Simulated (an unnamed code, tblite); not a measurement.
Removing an electron: HfCp(SMe)3 (C₈H₁₄HfS₃). Charge 0, multiplicity 1. Geometry: r2SCAN-D4/def2-SVP. The unnamed code, gas phase; energy differences of separate SCF runs; the oxidised species was run as a doublet alone.

```xyz
26

Hf    0.415    0.406    0.320
C    -1.663   -0.993   -0.062
C    -0.546   -1.834   -0.311
C     0.123   -1.344   -1.469
C    -0.577   -0.198   -1.930
C    -1.678    0.023   -1.056
H    -2.374   -1.100    0.759
H    -0.259   -2.710    0.271
H     1.021   -1.775   -1.913
H    -0.319    0.409   -2.797
H    -2.404    0.833   -1.140
S     2.206   -0.669    1.590
C     1.500   -2.096    2.498
H     2.090   -2.228    3.416
H     1.582   -3.013    1.895
H     0.451   -1.926    2.781
S    -0.772    1.580    2.106
C    -2.430    2.136    1.565
H    -2.361    2.792    0.686
H    -2.875    2.704    2.393
H    -3.081    1.279    1.338
S     1.654    2.187   -0.806
C     2.442    1.479   -2.302
H     3.418    1.971   -2.428
H     1.826    1.689   -3.189
H     2.610    0.396   -2.214
```

In the def2 sets Hf takes a core potential; there is no spin–orbit coupling. The xTB rows come from tblite. B3LYP takes the VWN-RPA correlation. Single mean-field runs in def2-TZVP are fitted with def2-universal-jkfit. HOMO above LUMO, or a gap near zero within one spin, warns that the state may not be the lowest or that an electron is smeared out.

```json
{"level": "GFN1-xTB", "−HOMO (eV)": "10.49", "vertical IE (eV)": "12.78", "−LUMO (eV)": "8.23", "HOMO–LUMO gap (eV)": "2.27", "remarks": "–"}
{"level": "GFN2-xTB", "−HOMO (eV)": "9.87", "vertical IE (eV)": "12.05", "−LUMO (eV)": "8.17", "HOMO–LUMO gap (eV)": "1.70", "remarks": "–"}
{"level": "PBE-D4/def2-TZVP", "−HOMO (eV)": "5.53", "vertical IE (eV)": "7.69", "−LUMO (eV)": "2.21", "HOMO–LUMO gap (eV)": "3.32", "remarks": "gap within one spin near zero (+1 doublet)"}
{"level": "B3LYP-D4/def2-TZVP", "−HOMO (eV)": "6.39", "vertical IE (eV)": "8.04", "−LUMO (eV)": "1.62", "HOMO–LUMO gap (eV)": "4.77", "remarks": "–"}
{"level": "PBE0-D4/def2-TZVP", "−HOMO (eV)": "6.61", "vertical IE (eV)": "8.08", "−LUMO (eV)": "1.45", "HOMO–LUMO gap (eV)": "5.17", "remarks": "–"}
```

Relaxing the oxidised species (r2SCAN-D4/def2-SVP) changes its energy by -0.44 eV at PBE-D4/def2-TZVP, so the adiabatic ionisation energy to this nearest minimum is 7.25 eV. At PBE0-D4/def2-TZVP it is 7.44 eV.    Raw xTB energy differences between charge states are shifted by several eV; the methods need an empirical correction for them.

Wall times with 26 atoms in the input: PBE-D4/def2-TZVP single point in the unnamed code (3 runs), 3.6 to 8.5 s each on one NVIDIA H100 GPU, with 2 threads; B3LYP-D4/def2-TZVP single point in the unnamed code (2 runs), 3.7 to 11 s each on one NVIDIA H100 GPU, with 2 threads; PBE0-D4/def2-TZVP single point in the unnamed code (2 runs), 5.5 to 16 s each on one NVIDIA H100 GPU, with 2 threads. They ran on 2 threads of AMD EPYC 7R13, plus one NVIDIA H100 GPU. Each time covers all that its run computed. The hosts and some GPUs were shared, and the unnamed code was a development build.
